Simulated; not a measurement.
Reactions of B2F4, SMILES `FB(F)B(F)F`.

Calculated with an electronic-structure code (gas phase, PBE0-D4/def2-TZVP geometries, no zero-point term in ΔE). CCSD(T)/CBS adds triple-zeta CCSD(T) − MP2 to the extrapolated MP2 energy (def2 sets, frozen cores). This one scheme is used for every species. Functionals use def2-TZVPP. B3LYP here is the variant with VWN-RPA as its local correlation; programs differ in this. One conformer a species, not always the lowest.

```
                                                     reaction  CCSD/CBS(def2) (kJ/mol)  PBE0-D4 (kJ/mol)  r2SCAN-D4 (kJ/mol)  B3LYP-D4 (kJ/mol)  CCSD(T)/CBS(def2) (kJ/mol)
`FB(F)B(F)F` + `O=C=N[SiH2]O` → `O=C=NB(F)F` + `O[SiH2]B(F)F`                       12                 0                   1                  5                          11
                        `FB(F)B(F)F` + H₂S → `FB(F)S` + `FBF`                      -91               -93                 -98                -92                         -92
            `FB(F)B(F)F` + `[AlH3]` → `F[B](F)[AlH2]` + `FBF`                       -6                -6                  -4                 -5                          -6
  `FB(F)B(F)F` + `C#[C][AlH2]` → `C#CB(F)F` + `F[B](F)[AlH2]`                       26                18                  22                 21                          26
                        `FB(F)B(F)F` + H–F → `FB(F)F` + `FBF`                     -171              -166                -176               -173                        -168
            `FB(F)B(F)F` + `O[SiH3]` → `FB(F)O[SiH3]` + `FBF`                     -167              -158                -165               -165                        -164
                    `FB(F)B(F)F` + `CCO` → `CCOB(F)F` + `FBF`                     -169              -161                -169               -168                        -167
          `FB(F)B(F)F` + `C[SiH2]C` → `C[SiH2]CB(F)F` + `FBF`                      -56               -55                 -57                -54                         -56
```

Largest T1 diagnostic: 0.016, for `O=C=NB(F)F`.

Wall-clock times of runs on species here (2 to 13 atoms): PBE0-D4/def2-TZVPP single point (19 runs), 0.15 to 4.5 s each on 2 to 4 threads, plus one NVIDIA H100 GPU for one of the runs; PBE0-D4/def2-TZVP vibrational analysis (18 runs), 1.2 s to 4.2 min each on 2 to 4 threads. They ran on various AMD EPYC, Arm Neoverse and Intel Xeon processors (where recorded). Some hosts and some GPUs were shared, and the program was a development build.
